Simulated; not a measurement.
Values are calculated unless marked as measured or tabulated.
All-electron atom: the xenon ion Xe23+ in [Ar] 3d10 4s2 4p1. Level of theory: scalar-relativistic Kohn-Sham, SOGGA, spin-polarised, spherical densities, finite nucleus; open shells are filled with parallel spins first (spin-orbit coupling, left out, can overturn this in heavy ions); Fermi nuclear charge, rms radius 4.7859 fm (a radial shooting solver on a logarithmic mesh with Libxc functionals).

Normalised radial functions P(r) = r R(r), r in bohr:

| r | 3d down |
|---|---|
| 0.001188 | 0.0000 |
| 0.001511 | 0.0000 |
| 0.001936 | 0.0001 |
| 0.002481 | 0.0001 |
| 0.003179 | 0.0002 |
| 0.004042 | 0.0004 |
| 0.005179 | 0.0008 |
| 0.006637 | 0.0016 |
| 0.008505 | 0.0032 |
| 0.01081 | 0.0062 |
| 0.01385 | 0.0121 |
| 0.01775 | 0.0235 |
| 0.02257 | 0.0437 |
| 0.02892 | 0.0814 |
| 0.03706 | 0.1477 |
| 0.0475 | 0.2590 |
| 0.06038 | 0.4280 |
| 0.07737 | 0.6825 |
| 0.09915 | 1.0191 |
| 0.1271 | 1.4040 |
| 0.1615 | 1.7446 |
| 0.207 | 1.9454 |
| 0.2652 | 1.8827 |
| 0.3399 | 1.5350 |
| 0.4321 | 1.0317 |
| 0.5537 | 0.5291 |
| 0.7096 | 0.1950 |
| 0.902 | 0.0495 |
| 1.156 | 0.0070 |
| 1.481 | 0.0005 |
| 1.898 | 0.0000 |

3d down: eigenvalue -1321.6 eV, 0 radial nodes, <r> = 0.274 bohr, 90 % of the charge inside 0.427 bohr.

Time and hardware: the calculation behind this needed 0.15 s of wall time on one thread (processor not recorded).
